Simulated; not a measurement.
Reactions of CH8BNOSi (`BN[SiH2]CO`).

Gas-phase electronic energies from the program, PBE0-D4/def2-TZVP geometries. CCSD(T)/CBS adds triple-zeta CCSD(T) − MP2 to the extrapolated MP2 energy (def2 sets, frozen cores). This one scheme is used for every species, atoms too. DFT in def2-TZVPP. B3LYP here is the variant with VWN-RPA as its local correlation; programs differ in this. Open shells (•) are unrestricted, without spin–orbit coupling. Spin–orbit coupling would lower the free atoms: a little for B, C, O, Si. One conformer a species, not always the lowest.

| reaction | B3LYP-D4 (kcal/mol) | CCSD(T)/CBS(def2) (kcal/mol) |
| --- | --- | --- |
| `BN[SiH2]CO` + NH₃ → `N[SiH2]CO` + `BN` | -3.1 | -2.2 |
| `BN[SiH2]CO` + H₂ → `BN[SiH2]C` + H₂O | -31.6 | -33.9 |
| `BN[SiH2]CO` → `CB(N)[SiH2]O` | -32.2 | -33.0 |
| `BN[SiH2]CO` + `O=CO` → `O=CO[SiH2]CO` + `BN` | -11.0 | -10.9 |
| `BN[SiH2]CO` → `BNCO` + `[SiH2]` | 68.7 | 70.2 |
| `BN[SiH2]CO` + `CC=N` → `BN=CC` + `N[SiH2]CO` | 0.8 | 3.7 |
| `BN[SiH2]CO` + H₂ → `BN[SiH3]` + CH₃OH | -8.2 | -8.1 |
| `BN[SiH2]CO` → `[CH2]` (triplet) + `BN[SiH2]O` | 60.9 | 60.9 |
| `BN[SiH2]CO` → B• + C• + 8 H• + N• + O• + Si• | 1120.7 | 1116.3 |
| `BN[SiH2]CO` + CH₃NH₂ → `BN[SiH2]NC` + CH₃OH | -19.4 | -19.4 |

Largest T1 diagnostic: 0.016, for `O=CO`.

Wall times of runs on species here (2 to 14 atoms): PBE0-D4/def2-TZVPP single point (20 runs), 0.05 to 5 s each; PBE0-D4/def2-TZVP vibrational analysis (16 runs), 0.15 s to 3.8 min each. They ran on 2 to 4 threads of various AMD EPYC and Arm Neoverse processors (where recorded). Some hosts were shared with other jobs. The program was a development build.
